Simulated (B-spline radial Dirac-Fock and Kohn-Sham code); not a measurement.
# Subshell photoionisation cross sections of Sg⁺ against photon energy

System: Sg⁺ in the configuration [Rn] 5f14 6d3 7s2 (predicted ground configuration).

Input of the calculation (task.json; shells as n, l, electrons):

```json
{"items": [{
  "Z": 106,
  "q": 1,
  "cfg": [[1, 0, 2], [2, 0, 2], [2, 1, 6], [3, 0, 2], [3, 1, 6], [3, 2, 10], [4, 0, 2], [4, 1, 6], [4, 2, 10], [4, 3, 14], [5, 0, 2], [5, 1, 6], [5, 2, 10], [5, 3, 14], [6, 0, 2], [6, 1, 6], [6, 2, 3], [7, 0, 2]],
  "A": 269,
  "rrms": 5.9666,
  "do": ["binding", "quiet", "photo", "scan"],
  "hv": [21.22, 54.9, 80, 258.0, 600, 986.0, 1000, 2000, 2240.0, 2560.0, 2770.0, 4630.0, 8047.8, 9310.0, 12000, 17479.3]
}]}
```

Run with: `python xray_run.py task.json out`

Calculated with a B-spline atomic structure program, using a relativistic central-field model (Hartree-Slater potential of the initial state, Latter tail, multipole expansion of the photon field, Dirac-Fock thresholds). Values are in kb; a dash marks an energy below the computed threshold. Values for outer subshells far above threshold carry numerical ripple of a few per cent.

```
hν (eV)  2s  4f5/2  4f7/2   6p1/2    6d5/2
  21.22   –      –      –       –    13100
   54.9   –      –      –       –     1060
     80   –      –      –    2250      294
    258   –      –      –    75.0     8.32
    600   –      –      –    7.70     5.49
    986   –   1440   1910    3.13     3.49
   1000   –   1410   1850    3.07     3.44
   2000   –    289    365    1.37     1.27
   2240   –    211    266    1.21     1.05
   2560   –    144    180    1.03    0.821
   2770   –    114    142   0.937    0.708
   4630   –   22.3   27.2   0.491    0.240
 8047.8   –   3.18   3.80   0.218   0.0625
   9310   –   1.85   2.19   0.170   0.0422
  12000   –  0.698  0.817   0.111   0.0208
17479.3   –  0.155  0.178  0.0562  0.00686
```

At 17479.3 eV the multipoles beyond E1 give 18.4 % of 4f5/2, 18.9 % of 4f7/2, 0.6 % of 6p1/2, 8.6 % of 6d5/2.
